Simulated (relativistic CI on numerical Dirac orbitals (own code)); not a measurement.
Radial Dirac CI calculation of Eu LII.

Command:

```sh
python run_levels.py task.json out
```

Input:

```
atom Eu  Z=63  charge=51  electrons=12
nucleus A=153  rms_radius_fm=5.1115
hamiltonian dirac-coulomb  breit=on  qed=off  c_scale=1
orbitals kli  potential=per-configuration
slater_scale 1
correlation none
mixing on
grid step=0.0125 r_max=2.5
scf mixing=0.4 start=green max_iterations=20 tolerance=2e-08 node_fill=0
configurations
  [Ne] 3s2
end
```

Output:

```
SCF 1: [Ne] 3s2
 iter      energy (Ha)   residual   last orbital (Ha)
    1     -8103.630303   4.27e+00   -209.13164
    2     -8118.501548   2.54e+00   -194.22686
    3     -8126.534705   5.46e-02   -174.19961
    4     -8126.534707   1.53e-02   -174.11363
    5     -8126.536492   2.71e-04   -174.02276
    6     -8126.536474   2.47e-05   -174.02409
    7     -8126.536476   4.24e-07   -174.02395
    8     -8126.536476   8.92e-09   -174.02395
orbital energies (Ha): 1s -1916.5372  2s -425.0195  2p1/2 -412.1174  2p3/2 -387.4589  3s -174.0239
configuration averages (Ha): Dirac-Coulomb, Breit, QED
  3s2                          -8126.536476    7.918994    0.000000
levels: no., configuration, term, J, E (cm-1), weight
   1 3s2                    1S   0                0.0  1.00
lowest total energy -8118.617481 Ha
end: converged
```

Against the reference input this run has: QED terms off, node fill of the KLI weights 0, iteration limit 20. The reference run ends at -8112.078394 Ha with Breit and QED terms.
